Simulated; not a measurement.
Reactions of C2H8AlClSi (`C[CH2][Al]([SiH3])[Cl]`).

Program: an electronic-structure code. Geometries: PBE0-D4/def2-TZVP. ΔE: electronic, gas phase. CCSD(T)/CBS is the MP2 limit (def2-TZVPP, def2-QZVPP) plus CCSD(T) − MP2 in def2-TZVPP, frozen cores. This one scheme is used for every species, atoms too. Open shells (•) are unrestricted, without spin–orbit coupling. Spin–orbit coupling would lower the free atoms: a little for Al, C, Cl, Si. Each species was taken in one conformer, which may not be the lowest.

```json
{"reaction": "`C[CH2][Al]([SiH3])[Cl]` + `O=C=[N][Al]([F])[F]` → `C[CH2][Al]([F])[SiH3]` + `O=C=[N][Al]([F])[Cl]`", "MP2/CBS(def2) (kJ/mol)": "4"}
{"reaction": "`C[CH2][Al]([SiH3])[Cl]` → `C[CH2][Al][Cl]`• + `[SiH3]`•", "MP2/CBS(def2) (kJ/mol)": "301"}
{"reaction": "`C[CH2][Al]([SiH3])[Cl]` + `O[SiH](F)O[SiH2]Cl` → `CO[SiH](F)O[SiH2]Cl` + `[CH3][Al]([SiH3])[Cl]`", "MP2/CBS(def2) (kJ/mol)": "50"}
{"reaction": "`C[CH2][Al]([SiH3])[Cl]` + H–F → `[F][Al]([SiH3])[Cl]` + `CC`", "MP2/CBS(def2) (kJ/mol)": "-196"}
{"reaction": "`C[CH2][Al]([SiH3])[Cl]` → Al• + 2 C• + Cl• + 8 H• + Si•", "MP2/CBS(def2) (kJ/mol)": "4447"}
{"reaction": "`C[CH2][Al]([SiH3])[Cl]` + `[OH][Al]([Cl])[Cl]` → `[OH][Al]([SiH3])[Cl]` + `C[CH2][Al]([Cl])[Cl]`", "MP2/CBS(def2) (kJ/mol)": "-17"}
{"reaction": "`C[CH2][Al]([SiH3])[Cl]` → `[SiH3][AlH][Cl]` + `C=C`", "MP2/CBS(def2) (kJ/mol)": "152"}
{"reaction": "`C[CH2][Al]([SiH3])[Cl]` + `C[O][Al]([NH2])[Cl]` → `C[O][Al]([NH2])[SiH3]` + `C[CH2][Al]([Cl])[Cl]`", "MP2/CBS(def2) (kJ/mol)": "-3"}
{"reaction": "`C[CH2][Al]([SiH3])[Cl]` + `CCC=O` → `[SiH3][AlH][Cl]` + `CCCCC=O`", "MP2/CBS(def2) (kJ/mol)": "33"}
{"reaction": "`C[CH2][Al]([SiH3])[Cl]` + `OF` → `[OH][Al]([SiH3])[Cl]` + `CCF`", "MP2/CBS(def2) (kJ/mol)": "-524"}
```

Task: Give the CCSD(T)/CBS values in the same order. (Best estimate.)

Result: The calculation gave: 3, 304, 44, -196, 4427, -16, 140, -3, 32, -502 kJ/mol.

Largest T1 diagnostic: 0.018, for Al•.

Wall times of runs on species here (2 to 16 atoms): PBE0-D4/def2-TZVPP single point (23 runs), 0.15 to 12 s each on 2 to 4 threads, plus one NVIDIA H100 GPU for 2 of the runs; PBE0-D4/def2-TZVP vibrational analysis (18 runs), 1.2 s to 3.2 min each on 2 to 4 threads. They ran on various AMD EPYC, Arm Neoverse and Intel Xeon processors (where recorded). Some hosts and some GPUs were shared, so the times are rough. The program was a development build.
